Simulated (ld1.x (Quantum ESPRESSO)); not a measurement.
**Pa PAW: all-electron and pseudo phase curves**

- Element: protactinium
- Generator: ld1.x (Quantum ESPRESSO) 7.5
- Type: PAW
- Functional: LDA (PZ)
- Relativity: non-relativistic
- Frozen core: [Xe] 4f14 5d10
- Valence charge: 13
- Reference configuration: 5f2 6s2 6p6 6d1.5 7s1.5 7p0
- Partial waves: 6s (bound): rcut 2.40, rcutus 3.20 bohr; 7s (bound): rcut 2.40, rcutus 3.20 bohr; 6p (bound): rcut 2.75, rcutus 3.70 bohr; 7p (bound, empty): rcut 2.75, rcutus 3.70 bohr; 6d (bound): rcut 3.35, rcutus 4.20 bohr; 6d channel at 2.3 Ry: rcut 3.35, rcutus 4.20 bohr; 5f (bound): rcut 1.65, rcutus 1.80 bohr; 5f channel at 0.05 Ry: rcut 1.65, rcutus 1.80 bohr
- Local potential: all-electron potential smoothed inside 2.30 bohr (lloc = -1)
- Core correction: Bessel-smoothed model core, default radius (core density twice the valence density)
- Augmentation charge: PSQ, inside the norm-conserving radii

The phase is arctan(r·u′/u) with u = r·R(r), unwrapped; energies in Ry, scanned from -5 to 5 Ry. A pole is an energy at which the radial function vanishes at the test radius. The pseudo phase is shifted by a multiple of π to meet the all-electron one at the reference energy, and phase errors are pseudo minus all-electron; the curves can meet again beyond the range given. Levels narrower than the energy grid can be missing from the lists of poles. n/a: not evaluated, since a narrow level or a reset projector energy made the automatic matching unsafe.

```json
{"channel": "s", "radius (bohr)": "4.57", "reference energy (Ry)": "-0.24", "poles, all-electron": "0.47, 3.61", "poles, pseudo": "0.46, 1.78, 4.27", "unbroken range about the reference energy with phases within 0.05 rad": "below 1.1", "phase error 1 Ry above the reference energy (rad)": "-0.008"}
{"channel": "p", "radius (bohr)": "4.57", "reference energy (Ry)": "-0.10", "poles, all-electron": "-1.52, 0.98, 4.26", "poles, pseudo": "-1.52, -1.38, 0.78, 3.87", "unbroken range about the reference energy with phases within 0.05 rad": "-1.3 to 0.7", "phase error 1 Ry above the reference energy (rad)": "-0.062"}
{"channel": "d", "radius (bohr)": "4.57", "reference energy (Ry)": "-0.24", "poles, all-electron": "-0.09, 2.08", "poles, pseudo": "-0.09, 2.08, 4.84", "unbroken range about the reference energy with phases within 0.05 rad": "below 0.7", "phase error 1 Ry above the reference energy (rad)": "-0.081"}
{"channel": "f", "radius (bohr)": "4.57", "reference energy (Ry)": "-0.57", "poles, all-electron": "1.40, 3.99", "poles, pseudo": "1.40, 4.01", "unbroken range about the reference energy with phases within 0.05 rad": "n/a", "phase error 1 Ry above the reference energy (rad)": "n/a"}
```

The ghost test of this file was not conclusive. Its overlap operator is not positive definite in a basis up to 400 Ry (lowest eigenvalue p -0.34), so the file is unfit for use: the generalised eigenproblem breaks down once the basis is large enough, and its test numbers describe a broken file.

Phases in the d channel:

| E (Ry) | all-electron | pseudo |
| --- | --- | --- |
| -5.00 | 1.472 | 1.472 |
| -4.48 | 1.466 | 1.466 |
| -3.96 | 1.459 | 1.459 |
| -3.44 | 1.451 | 1.451 |
| -2.92 | 1.440 | 1.440 |
| -2.40 | 1.426 | 1.425 |
| -1.88 | 1.405 | 1.405 |
| -1.36 | 1.371 | 1.371 |
| -0.84 | 1.296 | 1.294 |
| -0.32 | 0.081 | 0.078 |
| 0.20 | -1.785 | -1.790 |
| 0.72 | -2.487 | -2.551 |
| 1.24 | -4.422 | -4.434 |
| 1.76 | -4.651 | -4.653 |
| 2.28 | -4.743 | -4.743 |
| 2.80 | -4.829 | -4.832 |
| 3.32 | -5.043 | -5.115 |
| 3.84 | -7.181 | -7.522 |
| 4.36 | -7.698 | -7.779 |
| 4.88 | -7.792 | -7.860 |

The calculation behind this needed 1.4 s (wall time) on one thread (processor not recorded).
